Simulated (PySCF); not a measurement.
How methods differ on the excitation energy of Rn⁺

Rn⁺ [Xe] 4f14 5d10 6s2 6p5 (2P) → Rn⁺ [Xe] 4f14 5d10 6s1 6p6 (2S), as a difference of total energies. Calculation: PySCF 2.14, in x2c-TZVPPall; the spin-free X2C one-electron Hamiltonian (Gaussian nucleus). Correlated levels: valence: [Xe] 4f14 5d10 frozen; valence and next inner shell: [Kr] 4d10 4f14 frozen. The calculations carry no spin-orbit coupling.

```csv
method,excitation energy (eV)
UHF,17.164
LDA,14.715
PBE,14.696
PBE0,15.333
TPSSh,14.997
revPBE,14.705
HSE06,15.268
MP2 (valence),15.355
SCS-MP2 (valence),15.122
MP2 (valence and next inner shell),14.665
SCS-MP2 (valence and next inner shell),14.519
```

Question: Estimate what ROHF gives.

Answer: 17.179 eV, closest to UHF among the rows shown.

Question: Estimate what r2SCAN gives.

Answer: 15.133 eV, closest to SCS-MP2 (valence) among the rows shown.

A first-order spin-orbit estimate (lowest level to lowest level, LS coupling) adds 1.121 eV.
